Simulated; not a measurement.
Species: Mn2+. Configuration: [Ne] 3s2 3p5 3d5 4p1 (not the ground configuration).

Method: scalar-relativistic Kohn-Sham, PBE, spin-polarised, spherical densities, point nucleus; open shells are filled with parallel spins first; computed with a radial shooting solver on a logarithmic mesh with Libxc functionals.

Energy parts (eV):
| part | energy |
|---|---|
| total | -31444.121 |
| kinetic | 31793.826 |
| electron-nucleus | -74473.256 |
| Hartree | 12636.048 |
| exchange-correlation | -1400.739 |

Orbitals (lengths in bohr, moments of r in powers of bohr; <r^-3> diverges for s and p1/2; r(90%) holds 90 % of the orbital's charge):
orbital  occ.  eigenvalue (eV)      <r>  r(90%)       <r^4>  <r^-3>
1s up       1        -6459.851  0.06090   0.109  0.00006399       -
1s down     1        -6459.376  0.06090   0.109  0.00006397       -
2s up       1        -772.8002   0.2796   0.434     0.01493       -
2s down     1        -769.9972   0.2789   0.432     0.01475       -
2p up       3        -659.1235   0.2472   0.406     0.01155   418.4
2p down     3        -656.7116   0.2465   0.404     0.01137   420.1
3s up       1        -115.2601   0.8414    1.26       1.063       -
3s down     1        -107.4853   0.8473    1.27       1.106       -
3p up       3         -83.6758   0.8849    1.36       1.446   53.42
3p down     2         -76.0926   0.8955    1.38       1.545   52.03
3d up       5         -34.3854    1.036    1.73       4.082   4.836
3d down     0         -27.4357    1.090    1.85       5.325   4.553
4s up       0         -23.3390    2.418    3.53       66.33       -
4p up       1         -17.0528    2.827    4.17       127.1   5.454
4d up       0          -9.1376    4.088    6.07       562.5  0.3937

The highest occupied level is 4p up at -17.053 eV. The configuration is held as typed, so some empty levels lie below it. The density falls to 0.001 e/bohr^3 at r = 3.88 bohr.

The run behind this took 0.18 s on one thread (processor not recorded).
